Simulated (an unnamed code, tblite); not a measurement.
Cost and result up the ladder for Ti(OtBu)F3 (C4H9F3OTi) (18 atoms). The state is a singlet with charge 0. Geometry: r2SCAN-D4/def2-SVP.

```xyz
18

Ti    0.183    2.354    1.068
O     0.362    0.908    0.107
C     0.042   -0.438   -0.278
C    -1.435   -0.462   -0.665
C     0.940   -0.784   -1.462
C     0.324   -1.333    0.926
H    -1.736   -1.474   -0.978
H    -2.063   -0.160    0.188
H    -1.625    0.233   -1.497
H     0.755   -0.094   -2.299
H     0.743   -1.812   -1.805
H     1.999   -0.707   -1.175
H    -0.288   -1.026    1.788
H     1.384   -1.266    1.213
H     0.092   -2.383    0.689
F     1.372    3.543    0.577
F     0.391    1.928    2.754
F    -1.440    2.973    0.849
```

The unnamed code on 4 threads of Arm Neoverse V1 on a shared host; xTB runs through tblite. Times are rough, summed over both states, and most runs start from the orbitals of an earlier one. PBE0-D4/def2-TZVP serves as the yardstick here, not as an exact answer. The other state is a triplet.

The xTB rows come from tblite.

xTB has no spin-polarisation term.

```
                            level  functions  vertical triplet (eV)  difference from PBE0-D4/def2-TZVP (eV)
                         GFN1-xTB         59                   4.35                                   -0.86
r2SCAN-D4/def2-TZVP (with forces)        347                   5.48                                    0.26
                PBE0-D4/def2-TZVP        347                   5.21                                    0.00
                 PBE-D4/def2-TZVP        347                   5.53                                    0.32
                         GFN2-xTB         50                   5.19                                   -0.03
```

(1) Estimate how long each takes.

## Answers

(1) PBE-D4/def2-TZVP 45 s; PBE0-D4/def2-TZVP 80 s; r2SCAN-D4/def2-TZVP (with forces) 93 s. On shared hardware such times vary by a factor of up to 3.
